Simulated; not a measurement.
The numbers below are computed, except where a source is named.
All-electron atom: the lead ion Pb4+ in [Xe] 4f14 5d8 6p2 (not the ground configuration).

Code: a radial shooting solver on a logarithmic mesh with Libxc functionals. Model: Dirac Kohn-Sham, BP86, spin-unpolarised, spherical densities, point nucleus; open shells are shared between the two j in proportion to 2j + 1.

Energy parts (Ry):
part                        energy
total                  -41850.5595
kinetic                 48736.7745
electron-nucleus      -105637.0599
Hartree                 15830.9424
exchange-correlation     -781.2165

Orbitals (lengths in bohr, moments of r in powers of bohr; <r^-3> diverges for s and p1/2):
| orbital | occ. | eigenvalue (Ry) | <r^4> | <r^-3> |
|---|---|---|---|---|
| 1s1/2 | 2 | -6471.344 | 3.531e-07 | - |
| 2s1/2 | 2 | -1159.764 | 0.00005063 | - |
| 2p1/2 | 2 | -1113.809 | 0.00002986 | - |
| 2p3/2 | 4 | -952.7941 | 0.00004819 | 23390 |
| 3s1/2 | 2 | -281.4530 | 0.001828 | - |
| 3p1/2 | 2 | -260.7379 | 0.001584 | - |
| 3p3/2 | 4 | -224.8120 | 0.002252 | 5524 |
| 3d3/2 | 4 | -190.8104 | 0.001476 | 969.4 |
| 3d5/2 | 6 | -183.1682 | 0.001640 | 791.3 |
| 4s1/2 | 2 | -66.84037 | 0.04004 | - |
| 4p1/2 | 2 | -57.87778 | 0.04225 | - |
| 4p3/2 | 4 | -49.08132 | 0.05913 | 1359 |
| 4d3/2 | 4 | -34.49755 | 0.06822 | 216.4 |
| 4d5/2 | 6 | -32.85601 | 0.07537 | 172.5 |
| 5s1/2 | 2 | -14.51962 | 0.9291 | - |
| 4f5/2 | 6 | -13.97997 | 0.1143 | 37.95 |
| 4f7/2 | 8 | -13.60934 | 0.1207 | 35.96 |
| 5p1/2 | 2 | -11.43588 | 1.233 | - |
| 5p3/2 | 4 | -9.74550 | 1.771 | 258.6 |
| 5d3/2 | 3.2 | -5.38817 | 4.204 | 29.39 |
| 5d5/2 | 4.8 | -5.16958 | 4.710 | 23.09 |
| 6s1/2 | 0 | -3.94195 | 24.91 | - |
| 6p1/2 | 0.666667 | -3.13746 | 39.97 | - |
| 6p3/2 | 1.33333 | -2.85908 | 54.01 | 43.37 |
| 6d3/2 | 0 | -1.83478 | 156.5 | 4.639 |
| 6d5/2 | 0 | -1.79973 | 168.3 | 3.775 |
| 5f5/2 | 0 | -1.63863 | 85.22 | 1.073 |
| 5f7/2 | 0 | -1.62901 | 87.90 | 1.018 |
| 7p1/2 | 0 | -1.43573 | 579.3 | - |
| 7p3/2 | 0 | -1.34664 | 738.9 | 14.05 |

The highest occupied level is 6p3/2 at -38.900 eV. The configuration is held as typed, so some empty levels lie below it. The density falls to 0.001 e/bohr^3 at r = 3.72 bohr. Summed over all electrons, <r^2> = 40.84 bohr^2, which gives a Langevin (diamagnetic) susceptibility term of -32.3 x 10^-6 cm^3/mol.

The run behind this took 0.29 s of wall time on one thread (processor not recorded).
